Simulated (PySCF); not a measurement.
Isomers of C2H9NO2Si2.

All values: PBE0/pcSseg-1 (PySCF) at GFN2-xTB geometries, gas phase, one conformer each.

Task: Rank by the highest IAO charge on any atom, lowest value first.
A. `[SiH3:1][NH:2][SiH:3]1[O:4][CH2:5][CH2:6][O:7]1` with Si1–N2–Si3–O4 -50°, N2–Si3–O4–C5 132°, Si3–O4–C5–C6 -20°, O4–C5–C6–O7 19°, C5–C6–O7–Si3 -11°
B. `[CH3:1][C:2](=[O:3])[NH:4][SiH2:5][O:6][SiH3:7]` with C1–C2–N4–Si5 180°, C2–N4–Si5–O6 180°, N4–Si5–O6–Si7 172°
C. `[CH2:1]=[N:2][CH2:3][SiH2:4][SiH:5]([OH:6])[OH:7]` with C1–N2–C3–Si4 -111°, N2–C3–Si4–Si5 -49°, C3–Si4–Si5–O6 162°, Si4–Si5–O6–H -156°, Si4–Si5–O7–H -36°
D. `[CH2:1]=[CH:2][O:3][Si@:4]([NH2:5])([OH:6])[SiH3:7]` with C1–C2–O3–Si4 -7°, C2–O3–Si4–N5 179°, O3–Si4–N5–H 179° and 44°, O3–Si4–O6–H 57°

Result: C (+1.116 e), B (+1.138 e), D (+1.273 e), A (+1.381 e).

Task: Rank by LUMO energy, highest first.
A. `[SiH3:1][NH:2][SiH:3]1[O:4][CH2:5][CH2:6][O:7]1` with Si1–N2–Si3–O4 -50°, N2–Si3–O4–C5 132°, Si3–O4–C5–C6 -20°, O4–C5–C6–O7 19°, C5–C6–O7–Si3 -11°
B. `[CH3:1][C:2](=[O:3])[NH:4][SiH2:5][O:6][SiH3:7]` with C1–C2–N4–Si5 180°, C2–N4–Si5–O6 180°, N4–Si5–O6–Si7 172°
C. `[CH2:1]=[N:2][CH2:3][SiH2:4][SiH:5]([OH:6])[OH:7]` with C1–N2–C3–Si4 -111°, N2–C3–Si4–Si5 -49°, C3–Si4–Si5–O6 162°, Si4–Si5–O6–H -156°, Si4–Si5–O7–H -36°

Result: A (0.49 eV), B (0.20 eV), C (-0.70 eV).

All values together:

```
               SMILES  μ (D)  HOMO (eV)  LUMO (eV)  lowest IAO charge (e)  highest IAO charge (e)  lowest Hirshfeld charge (e)  highest Hirshfeld charge (e)
  C=NC[SiH2][SiH](O)O   2.11      -7.49      -0.70             -0.815 (O)             +1.116 (Si)                   -0.328 (O)                   +0.379 (Si)
 CC(=O)N[SiH2]O[SiH3]   3.32      -7.60       0.20             -0.894 (O)             +1.138 (Si)                   -0.307 (O)                   +0.432 (Si)
C=CO[Si@](N)(O)[SiH3]   1.52      -6.93       0.17             -0.848 (N)             +1.273 (Si)                   -0.324 (N)                   +0.425 (Si)
   [SiH3]N[SiH]1OCCO1   0.39      -7.62       0.49             -0.950 (N)             +1.381 (Si)                   -0.328 (N)                   +0.480 (Si)
```

Conformers: `[CH2:1]=[N:2][CH2:3][SiH2:4][SiH:5]([OH:6])[OH:7]` with C1–N2–C3–Si4 -111°, N2–C3–Si4–Si5 -49°, C3–Si4–Si5–O6 162°, Si4–Si5–O6–H -156°, Si4–Si5–O7–H -36°; `[CH3:1][C:2](=[O:3])[NH:4][SiH2:5][O:6][SiH3:7]` with C1–C2–N4–Si5 180°, C2–N4–Si5–O6 180°, N4–Si5–O6–Si7 172°; `[CH2:1]=[CH:2][O:3][Si@:4]([NH2:5])([OH:6])[SiH3:7]` with C1–C2–O3–Si4 -7°, C2–O3–Si4–N5 179°, O3–Si4–N5–H 179° and 44°, O3–Si4–O6–H 57°; `[SiH3:1][NH:2][SiH:3]1[O:4][CH2:5][CH2:6][O:7]1` with Si1–N2–Si3–O4 -50°, N2–Si3–O4–C5 132°, Si3–O4–C5–C6 -20°, O4–C5–C6–O7 19°, C5–C6–O7–Si3 -11°.

Cost: 4 timed runs behind this (PBE0/pcSseg-1 NMR shielding; inputs of 16 atoms) took 20 to 34 s of wall time each, on one thread of Arm Neoverse V1 or Arm Neoverse V2 (where recorded). Some hosts were shared with other jobs, which can slow a run.
